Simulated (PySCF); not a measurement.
Match the calculated data to a structure.

All candidates are C5H5F3O.

* Triplet: lowest triplet excitation (Tamm–Dancoff): 3.90 eV [TDA PBE0/def2-SVPD]
* 1H NMR: chemical shifts (computed TMS as zero) by class: 6.70 (1 H), 5.29 (1 H), 5.28 (1 H), 4.91 (1 H), 4.71 (1 H) ppm [GIAO PBE0/pcSseg-1]
* Rotational structure: rotational constants A, B, C: 3.172, 1.012, 0.891 GHz [GFN2-xTB]
* UV, first state: lowest singlet excitation: 5.75 eV (216 nm, f = 0.298) [TDDFT PBE0/def2-SVPD]
* NMR, other nuclei: isotropic shieldings of nuclei other than C and H, by class: 148 (1 O), 258 (3 F) ppm [GIAO PBE0/pcSseg-1]
* 13C NMR: chemical shifts (computed TMS as zero) by class: 158.2 (1 C), 152.3 (1 C), 129.0 (1 C), 104.1 (1 C), 94.5 (1 C) ppm [GIAO PBE0/pcSseg-1]
* Polarisability: 70.1 au [PBE0/def2-SVPD]
* Dipole: 3.08 D [PBE0/def2-SVPD]

Gas-phase values; electronic properties from PySCF, density fitting. Levels stand in brackets. Isolated species at its GFN2-xTB geometry (one conformer only). NMR values are class means; diastereotopic atoms form classes of their own.

Question: Which candidate is it?
A. `C=COC(=C)C(F)(F)F`
B. `FCO[C@H]1C=CC1(F)F`
C. `C=C(O/C=C/F)C(F)F`
D. `C=CC(OCF)=C(F)F`

Answer: A. It is `C=COC(=C)C(F)(F)F`. Numbering: `[CH2:1]=[CH:2][O:3][C:4](=[CH2:5])[C:6]([F:7])([F:8])[F:9]`. Its formula, C5H5F3O, gives 2 degrees of unsaturation: 0 rings and 2 π bonds in the structure found. 5 carbons fall into 5 classes; from least to most shielded: vinylic carbon bearing oxygen [C4] (158.2 ppm), vinylic carbon bearing oxygen [C2] (152.3 ppm), CF3 carbon [C6] (129.0 ppm), terminal =CH2 carbon [C1] (104.1 ppm), terminal =CH2 carbon [C5] (94.5 ppm). Hydrogen classes from least to most shielded: 1 H on a vinylic carbon bearing oxygen, C2 (6.70 ppm), 1 H on a terminal =CH2 carbon, C1 (5.29 ppm), 1 H on a terminal =CH2 carbon, C5 (5.28 ppm), 1 H on a terminal =CH2 carbon, C1 (4.91 ppm), 1 H on a terminal =CH2 carbon, C5 (4.71 ppm). The other shieldings belong to: 148 ppm, ether oxygen [O3]; 258 ppm, fluorine of a CF3 group [F7/F8/F9]. S1 is mainly HOMO→LUMO (weight 0.96); the largest Löwdin shares of the orbital it empties are 0.25 on a terminal =CH2 carbon, 0.23 on the ether oxygen, 0.17 on a terminal =CH2 carbon and 0.15 on a vinylic carbon bearing oxygen, of the orbital it fills 0.24 on a terminal =CH2 carbon, 0.24 on a vinylic carbon bearing oxygen, 0.12 on a terminal =CH2 carbon and 0.10 on a vinylic carbon bearing oxygen. The optimised geometry has point group C1 and is an asymmetric top.

The others, at the same levels:
- `C=CC(OCF)=C(F)F` fails: its computed 13C shifts are 165.4 (1 C), 132.5 (1 C), 122.7 (1 C), 121.7 (1 C), 103.2 (1 C) ppm, 1H shifts are 6.58 (1 H), 6.05 (2 H), 6.02 (1 H), 5.65 (1 H) ppm and rotational constant A is 1.841 GHz (against 3.172 GHz).
- `C=C(O/C=C/F)C(F)F` fails: its computed 13C shifts are 165.9 (1 C), 154.3 (1 C), 140.0 (1 C), 118.7 (1 C), 93.7 (1 C) ppm, 1H shifts are 7.55 (1 H), 7.28 (1 H), 6.26 (1 H), 5.31 (1 H), 4.79 (1 H) ppm and rotational constant A is 4.584 GHz (against 3.172 GHz).
- `FCO[C@H]1C=CC1(F)F` fails: its computed 13C shifts are 154.4 (1 C), 146.9 (1 C), 126.0 (1 C), 105.6 (1 C), 85.3 (1 C) ppm, 1H shifts are 6.99 (1 H), 6.53 (1 H), 5.81 (1 H), 5.73 (1 H), 5.33 (1 H) ppm and rotational constant A is 2.701 GHz (against 3.172 GHz).

Each candidate is one conformer, not necessarily the lowest. The conformers computed, where there is a choice (atom-mapped SMILES and torsion angles):
- `[CH2:1]=[CH:2][O:3][C:4](=[CH2:5])[C:6]([F:7])([F:8])[F:9]`: C1–C2–O3–C4 -162°, C2–O3–C4–C5 17°, O3–C4–C6–F7 59°
- `[CH2:1]=[CH:2][C:3]([O:4][CH2:5][F:6])=[C:7]([F:8])[F:9]`: C1–C2–C3–O4 1°, C2–C3–O4–C5 -172°, C3–O4–C5–F6 65°
- `[CH2:1]=[C:2]([O:3]/[CH:4]=[CH:5]/[F:6])[CH:7]([F:8])[F:9]`: C1–C2–O3–C4 17°, C2–O3–C4–C5 -164°, C1–C2–C7–F8 40°
- `[F:1][CH2:2][O:3][C@H:4]1[CH:5]=[CH:6][C:7]1([F:8])[F:9]`: F1–C2–O3–C4 -69°, C2–O3–C4–C5 -177°

Run times: 7 timed runs behind this (inputs of 14 atoms) took 24 s to 1.8 min of wall time each (median 49 s), on one thread of various Arm Neoverse and Intel Xeon processors (where recorded). Among them: PBE0/pcSseg-1 NMR shielding (4 runs), 24 to 55 s each; TDDFT PBE0/def2-SVPD, 49 s. The times give a sense of scale, and aren't a controlled comparison. Some hosts were shared, so the times are rough.
